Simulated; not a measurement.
Neutral californium inside a hard spherical wall (all orbitals vanish at R), configuration held at [Rn] 5f10 7s2 and not refilled when levels cross. All-electron calculation, scalar-relativistic Kohn-Sham, PBE, spin-unpolarised, spherical densities, point nucleus. Program: a radial shooting solver on a logarithmic mesh with Libxc functionals. Eigenvalues in eV, with the zero of energy where the potential of the charges vanishes at infinity; a dash marks a level that is unbound or too diffuse for the functional's potential to be trusted. A positive occupied level is held by the wall or, in an anion where self-interaction has pushed it up, behind a barrier. The pressure on the wall is -dE/dV.

| R (bohr) | E (hartree) | kinetic (hartree) | e(6s) | e(6p) | e(5f) | e(7s) | e(7p, empty) | e(6d, empty) | pressure (GPa) |
|---|---|---|---|---|---|---|---|---|---|
| free | -32945.7468 | 40019.235 | -56.297 | -24.140 | -4.065 | -3.972 | -0.871 | -0.760 | 0 |
| 12 | -32945.7466 | 40019.238 | -56.273 | -24.117 | -4.042 | -3.954 | -0.728 | -0.716 | 0.00416 |
| 10 | -32945.7449 | 40019.255 | -56.174 | -24.018 | -3.944 | -3.870 | -0.432 | -0.590 | 0.0442 |
| 6 | -32945.6524 | 40019.779 | -54.338 | -22.245 | -2.133 | -1.648 | 4.197 | 1.560 | 6.08 |
| 4 | -32944.8998 | 40023.163 | -48.819 | -17.151 | 3.587 | 9.702 | 23.092 | 9.103 | 159 |
| 2.5 | -32936.6818 | 40056.880 | -23.501 | 10.904 | 32.262 | 86.468 | 124.75 | 50.890 | 6600 |
| 1.5 | -32851.2707 | 40352.297 | 132.64 | 210.94 | 162.66 | 542.72 | 647.28 | 309.17 | 285000 |

Time and hardware: 7 timed runs behind this took 0.18 to 0.22 s of wall time each (median 0.21 s), on one thread (processor not recorded).
